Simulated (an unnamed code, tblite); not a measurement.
Forces on Cu(NCMe)Cl (C₂H₃ClCuN) at its B3LYP-D4/def2-SVP geometry. The state is a singlet with charge 0.

The xTB rows come from tblite.

GFN1-xTB (tblite), largest force 0.95 eV/Å:

```xyz
8
positions Å, forces eV/Å
C     0.252    0.146   -0.023   -0.302   -0.176    0.028
C     1.502    0.878   -0.139   -0.016   -0.010    0.001
Cl   -4.151   -2.423    0.382    0.532    0.310   -0.049
Cu   -2.339   -1.367    0.216   -0.684   -0.398    0.062
N    -0.743   -0.436    0.070    0.820    0.479   -0.076
H     1.706    1.426    0.794   -0.081   -0.174   -0.272
H     1.442    1.597   -0.970   -0.003   -0.224    0.246
H     2.331    0.180   -0.331   -0.265    0.193    0.059
```

GFN2-xTB (tblite), largest force 0.57 eV/Å:

```
C 0.263 0.155 -0.025
C -0.489 -0.287 0.045
Cl 0.321 0.187 -0.029
Cu 0.467 0.273 -0.043
N -0.027 -0.016 0.002
H -0.142 -0.213 -0.275
H -0.061 -0.265 0.259
H -0.331 0.165 0.066
```

PBE-D4/def2-TZVP (unnamed code), largest force 1.11 eV/Å:

```
C 0.648 0.379 -0.060
C -0.154 -0.091 0.014
Cl 0.282 0.164 -0.026
Cu 0.214 0.125 -0.020
N -0.952 -0.556 0.088
H -0.007 -0.024 -0.044
H 0.005 -0.032 0.038
H -0.036 0.034 0.009
```

Wall-clock times with 8 atoms in the input: PBE-D4/def2-TZVP single point in the unnamed code, 4.3 s on 2 threads, on Arm Neoverse V1. Each time covers all that its run computed. The hosts were shared, so the times are rough. The unnamed code was a development build.
